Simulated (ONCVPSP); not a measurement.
**PBE ONCV dataset for uranium, scalar-relativistic all-electron reference.**

ONCVPSP 4.0.1 was run on this input:

```
# ATOM AND REFERENCE CONFIGURATION
# atsym  z   nc   nv     iexc    psfile
  U 92.00   13    5        4      upf
#
#   n    l    f
    1    0    2.00
    2    0    2.00
    2    1    6.00
    3    0    2.00
    3    1    6.00
    3    2   10.00
    4    0    2.00
    4    1    6.00
    4    2   10.00
    4    3   14.00
    5    0    2.00
    5    1    6.00
    5    2   10.00
    5    3    3.00
    6    0    2.00
    6    1    6.00
    6    2    1.00
    7    0    2.00
#
# PSEUDOPOTENTIAL AND OPTIMIZATION
# lmax
    3
#
#   l,   rc,      ep,       ncon, nbas, qcut
    0    2.65    0.00    4    7    5.60
    1    2.40    0.00    5    9    5.20
    2    2.95    0.00    3    6    3.90
    3    1.70    0.00    4    9   10.80
#
# LOCAL POTENTIAL
# lloc, lpopt,  rc(5),   dvloc0
    4    5    1.10    0.00
#
# VANDERBILT-KLEINMAN-BYLANDER PROJECTORs
# l, nproj, debl
    0    2    0.90
    1    2    1.50
    2    2    2.80
    3    1    2.80
#
# MODEL CORE CHARGE
# icmod, fcfact, rcfact
    3    1.50    1.75
#
# LOG DERIVATIVE ANALYSIS
# epsh1, epsh2, depsh
   -3.00    5.00    0.02
#
# OUTPUT GRID
# rlmax, drl
    6.00    0.01
#
# TEST CONFIGURATIONS
# ncnf
    4
# nvcnf
#   n    l    f
    5
    5    3    3.00
    6    0    2.00
    6    1    6.00
    6    2    1.00
    7    0    1.00
#
    5
    5    3    3.00
    6    0    2.00
    6    1    6.00
    6    2    1.00
    7    0    0.00
#
    5
    5    3    3.00
    6    0    2.00
    6    1    6.00
    6    2    0.00
    7    0    0.00
#
    5
    5    3    3.00
    6    0    2.00
    6    1    6.00
    6    2    1.50
    7    0    1.50
#
```

Command:

```bash
oncvpsp.x < U.dat > U.out
```

The program printed (shortened: citation, most of the input echo, consistency checks and plot data are left out):

```
ONCVPSP  (Optimized Norm-Conservinng Vanderbilt PSeudopotential)
scalar-relativistic version 4.0.1

#   n    l    f        energy (Ha)
    1    0    2.00    -4.2669974E+03
    2    0    2.00    -7.9781210E+02
    2    1    6.00    -6.6231738E+02
    3    0    2.00    -2.0143285E+02
    3    1    6.00    -1.6384138E+02
    3    2   10.00    -1.3135414E+02
    4    0    2.00    -5.1334068E+01
    4    1    6.00    -3.9061909E+01
    4    2   10.00    -2.6749632E+01
    4    3   14.00    -1.3699386E+01
    5    0    2.00    -1.1402963E+01
    5    1    6.00    -7.6150911E+00
    5    2   10.00    -3.6373964E+00
    5    3    3.00    -1.2281280E-01
    6    0    2.00    -1.7587775E+00
    6    1    6.00    -8.5401921E-01
    6    2    1.00    -8.5465327E-02
    7    0    2.00    -1.5559177E-01

Reference configufation results
  iterations    27
  all-electron total energy (Ha)   -2.79790613D+04

Begin loop to  construct optimized pseudo wave functions
and semi-local pseudopoentials for all angular momenta

Calculating optimized projector #   1

 for l=   0

    Fraction of norm inside rc  0.983021
    Optimizing pswf for qcut=   5.61 a_B^-1,  ecut=  15.72 Ha
    Residual kinetic energy error=  7.74D-08 Ha

    Energy error per electron        Cutoff
         Ha          eV             Ha
         0.01000     0.27211        6.28
         0.00100     0.02721        8.89
         0.00010     0.00272       10.86
         0.00001     0.00027       12.63

Calculating optimized projector #   2

 for l=   0

    Fraction of norm inside rc  0.127968
    Optimizing pswf for qcut=   5.61 a_B^-1,  ecut=  15.72 Ha
    Residual kinetic energy error=  1.20D-07 Ha

    Energy error per electron        Cutoff
         Ha          eV             Ha
         0.01000     0.27211        5.03
         0.00100     0.02721        8.68
         0.00010     0.00272       11.02
         0.00001     0.00027       12.93

   Wellstate for l =  1  n =  8
     eigenvalue =   0.6460
     asymptotic potential =   1.1460
     half-point radius =  6.3979

Calculating optimized projector #   1

 for l=   1

    Fraction of norm inside rc  0.840083
    Optimizing pswf for qcut=   5.20 a_B^-1,  ecut=  13.50 Ha
    Residual kinetic energy error=  7.77D-05 Ha

    Energy error per electron        Cutoff
         Ha          eV             Ha
         0.01000     0.27211        7.44
         0.00100     0.02721       10.74
         0.00010     0.00272       13.74
         0.00001     0.00027       41.08

Calculating optimized projector #   2

 for l=   1

    Fraction of norm inside rc  0.078907
    Optimizing pswf for qcut=   5.20 a_B^-1,  ecut=  13.50 Ha
    Residual kinetic energy error=  6.94D-05 Ha

    Energy error per electron        Cutoff
         Ha          eV             Ha
         0.01000     0.27211        4.34
         0.00100     0.02721       10.46
         0.00010     0.00272       13.30
         0.00001     0.00027       27.12

   Wellstate for l =  2  n =  9
     eigenvalue =   2.7145
     asymptotic potential =   3.2145
     half-point radius =  5.1281

Calculating optimized projector #   1

 for l=   2

    Fraction of norm inside rc  0.488915
    Optimizing pswf for qcut=   3.90 a_B^-1,  ecut=   7.62 Ha
    Residual kinetic energy error=  8.05D-07 Ha

    Energy error per electron        Cutoff
         Ha          eV             Ha
         0.01000     0.27211        3.35
         0.00100     0.02721        4.71
         0.00010     0.00272        5.85
         0.00001     0.00027        6.80

Calculating optimized projector #   2

 for l=   2

    Fraction of norm inside rc  0.201993
    Optimizing pswf for qcut=   3.90 a_B^-1,  ecut=   7.62 Ha
    Residual kinetic energy error=  4.71D-05 Ha

    Energy error per electron        Cutoff
         Ha          eV             Ha
         0.01000     0.27211        5.15
         0.00100     0.02721        5.86
         0.00010     0.00272        7.37
         0.00001     0.00027       14.86

Calculating optimized projector #   1

 for l=   3

    Fraction of norm inside rc  0.703343
    Optimizing pswf for qcut=  10.79 a_B^-1,  ecut=  58.21 Ha
    Residual kinetic energy error=  2.08D-07 Ha

    Energy error per electron        Cutoff
         Ha          eV             Ha
         0.01000     0.27211       34.48
         0.00100     0.02721       41.42
         0.00010     0.00272       47.13
         0.00001     0.00027       51.41

Construct Vanderbilt / Kleinmman-Bylander projectors

B matrix Hermiticity error, ll=   0
   1   2    1.5387E-04

  Orthonormal projector coefficients  1.4140E+01  1.1063E+00

B matrix Hermiticity error, ll=   1
   1   2   -1.3010E-04

  Orthonormal projector coefficients  1.1249E+01  9.9495E-01

B matrix Hermiticity error, ll=   2
   1   2    1.1984E-04

  Orthonormal projector coefficients  6.9790E+00  5.4405E-01

Model core correction analysis
  based on d2Exc/dn_idn_j

d2excae - all-electron derivatives

   -1.485514D-02   -1.604885D-02   -1.293747D-02   -5.475494D-03
   -2.919298D-03
   -1.604860D-02   -2.318741D-02   -1.844395D-02   -4.805167D-03
   -1.454789D-03
   -1.293718D-02   -1.844389D-02   -2.027894D-02   -9.527446D-03
   -3.088557D-03
   -5.475229D-03   -4.805032D-03   -9.527320D-03   -1.618437D-02
   -1.595725D-02
   -2.918725D-03   -1.454557D-03   -3.087787D-03   -1.595455D-02
   -2.243101D-02

d2excps - pseudofunction derivatives with no core correction

   -3.083783D-02   -2.848626D-02   -1.864833D-02   -6.395163D-03
   -4.009980D-03
   -2.848496D-02   -3.259015D-02   -2.038911D-02   -5.470968D-03
   -2.475034D-03
   -1.864885D-02   -2.038941D-02   -2.151711D-02   -9.897153D-03
   -3.338745D-03
   -6.395007D-03   -5.470893D-03   -9.897047D-03   -1.615984D-02
   -1.603916D-02
   -4.009544D-03   -2.474886D-03   -3.337957D-03   -1.603646D-02
   -2.253877D-02

rms 2nd derivative error    5.422224E-03

rmatch, rhocmatch    1.2292    4.6951

Teter function model core charge with specified parameters

d2excps - pseudofunction derivatives with core correction

   -2.214557D-02   -2.101855D-02   -1.462619D-02   -5.656433D-03
   -3.441201D-03
   -2.101862D-02   -2.210107D-02   -1.608265D-02   -4.706472D-03
   -1.747187D-03
   -1.462618D-02   -1.608260D-02   -1.790148D-02   -8.924234D-03
   -3.163937D-03
   -5.656261D-03   -4.706352D-03   -8.924131D-03   -1.556376D-02
   -1.581535D-02
   -3.440728D-03   -1.747003D-03   -3.163288D-03   -1.581264D-02
   -2.225399D-02

rms 2nd derivative error    2.264814E-03

Pseudoatom total energy  -51.910910

Diagnostic tests using Vanderbilt-Kleinman-Bylander pseudopotentials
  1 or more projectors used as specified by nproj input data

   l    rcore       rmatch      e in        delta e   norm test  slope test

   0   2.6592548   2.7399955  -1.7587775   0.0000009   1.0001548   1.0001430
   0   2.6592548   2.7399955  -0.1555918   0.0000006   1.0000198   1.0000157

   1   2.4021177   2.4750512  -0.8540192  -0.0000007   1.0001045   1.0001108
   1   2.4021177   2.4750512   0.6459808   0.0000119   1.0002123   1.0002123

   2   2.9615809   3.0515010  -0.0854653   0.0000001   1.0000124   1.0000136
   2   2.9615809   3.0515010   2.7145347   0.0000411   1.0000609   1.0000609

   3   1.7080846   1.7599458  -0.1228128   0.0000047   1.0000047   0.9999951

 Testing for bound ghosts
   n   l    E NL Schr. Eq   E Basis Diag.   E Cutoff

       0                      -10.014467     27.11  WARNING - GHOST(-)
   1   0       -1.758777       -1.758717     27.11
   2   0       -0.155591       -0.148039     27.11

       1                       -2.862250     68.66  WARNING - GHOST(-)
   2   1       -0.854020       -0.854014     68.66

   3   2       -0.085465       -0.083595     20.92

   4   3       -0.122808       -0.120114    133.22

 Testing for highly-localized positive-energy ghosts
       l    <radius>/rc     E Basis Diag.   E Cutoff

       2        0.273890        1.940093     20.92  WARNING - GHOST(+)

Test configuration 0

   n   l     f        eae           eps        diff
   1   0  2.0000-4266.99739060
   2   0  2.0000 -797.81210092
   2   1  6.0000 -662.31737987
   3   0  2.0000 -201.43285150
   3   1  6.0000 -163.84138161
   3   2 10.0000 -131.35414117
   4   0  2.0000  -51.33406810
   4   1  6.0000  -39.06190904
   4   2 10.0000  -26.74963220
   4   3 14.0000  -13.69938642
   5   0  2.0000  -11.40296255
   5   1  6.0000   -7.61509105
   5   2 10.0000   -3.63739644
   5   3  3.0000   -0.12281280   -0.12280814    4.66D-06
   6   0  2.0000   -1.75877753   -1.75877667    8.61D-07
   6   1  6.0000   -0.85401921   -0.85401988   -6.68D-07
   6   2  1.0000   -0.08546533   -0.08546522    1.07D-07
   7   0  2.0000   -0.15559177   -0.15559117    5.98D-07

    Total energies and differences
      AE_ref= -2.79790613D+04  AE_tst= -2.79790613D+04  dif=  0.00D+00
      PS_ref= -5.19109100D+01  PS_tst= -5.19109100D+01  dif= -2.84D-14
      PSP excitation error=  2.84D-14

Test configuration 1

   n   l     f        eae           eps        diff
   1   0  2.0000-4267.22104313
   2   0  2.0000 -798.03478132
   2   1  6.0000 -662.54008018
   3   0  2.0000 -201.65515105
   3   1  6.0000 -164.06368288
   3   2 10.0000 -131.57642469
   4   0  2.0000  -51.55645930
   4   1  6.0000  -39.28430099
   4   2 10.0000  -26.97200460
   4   3 14.0000  -13.92171809
   5   0  2.0000  -11.62527633
   5   1  6.0000   -7.83744214
   5   2 10.0000   -3.85978547
   5   3  3.0000   -0.34461621   -0.34505456   -4.38D-04
   6   0  2.0000   -1.98209116   -1.98241728   -3.26D-04
   6   1  6.0000   -1.07717929   -1.07693459    2.45D-04
   6   2  1.0000   -0.28935521   -0.28929482    6.04D-05
   7   0  1.0000   -0.34140755   -0.34165469   -2.47D-04

    Total energies and differences
      AE_ref= -2.79790613D+04  AE_tst= -2.79788149D+04  dif=  2.46D-01
      PS_ref= -5.19109100D+01  PS_tst= -5.16642208D+01  dif=  2.47D-01
      PSP excitation error= -2.34D-04

Test configuration 2

   n   l     f        eae           eps        diff
   1   0  2.0000-4267.48099150
   2   0  2.0000 -798.29341720
   2   1  6.0000 -662.79873955
   3   0  2.0000 -201.91315867
   3   1  6.0000 -164.32168918
   3   2 10.0000 -131.83442462
   4   0  2.0000  -51.81452513
   4   1  6.0000  -39.54235726
   4   2 10.0000  -27.23002865
   4   3 14.0000  -14.17967858
   5   0  2.0000  -11.88304480
   5   1  6.0000   -8.09520317
   5   2 10.0000   -4.11751043
   5   3  3.0000   -0.60026365   -0.60180210   -1.54D-03
   6   0  2.0000   -2.24016461   -2.24141662   -1.25D-03
   6   1  6.0000   -1.33317638   -1.33304287    1.34D-04
   6   2  1.0000   -0.52111479   -0.52146494   -3.50D-04

    Total energies and differences
      AE_ref= -2.79790613D+04  AE_tst= -2.79783721D+04  dif=  6.89D-01
      PS_ref= -5.19109100D+01  PS_tst= -5.12206233D+01  dif=  6.90D-01
      PSP excitation error= -1.08D-03

Test configuration 3

psatom: WARNING lschvkbb convergence error n,l,iter=   3   2   4
ea(ii),et,emin,emax -9.272977E-02 -1.020027E-01 -1.020027E-01 -1.020027E-01
run_config: WARNING for fully non-local PS atom, stg. 1
 WARNING no output for configuration 4

Test configuration 4

   n   l     f        eae           eps        diff
   1   0  2.0000-4266.98248578
   2   0  2.0000 -797.79642343
   2   1  6.0000 -662.30169881
   3   0  2.0000 -201.41750680
   3   1  6.0000 -163.82604176
   3   2 10.0000 -131.33871679
   4   0  2.0000  -51.31877738
   4   1  6.0000  -39.04660563
   4   2 10.0000  -26.73430710
   4   3 14.0000  -13.68409450
   5   0  2.0000  -11.38760386
   5   1  6.0000   -7.59962784
   5   2 10.0000   -3.62157143
   5   3  3.0000   -0.10738693   -0.10792187   -5.35D-04
   6   0  2.0000   -1.74217450   -1.74306121   -8.87D-04
   6   1  6.0000   -0.83897585   -0.83873815    2.38D-04
   6   2  1.5000   -0.07662210   -0.07640372    2.18D-04
   7   0  1.5000   -0.14932995   -0.14948032   -1.50D-04

    Total energies and differences
      AE_ref= -2.79790613D+04  AE_tst= -2.79790257D+04  dif=  3.57D-02
      PS_ref= -5.19109100D+01  PS_tst= -5.18750898D+01  dif=  3.58D-02
      PSP excitation error= -1.40D-04
```

Note: ghosts flagged at negative energy: s at -272.5 eV, p at -77.9 eV; GHOST(+) flagged for d at 52.8 eV. A true bound ghost makes a file unfit for plane-wave use.

The run took about 7.3 s on one core of a shared server CPU.
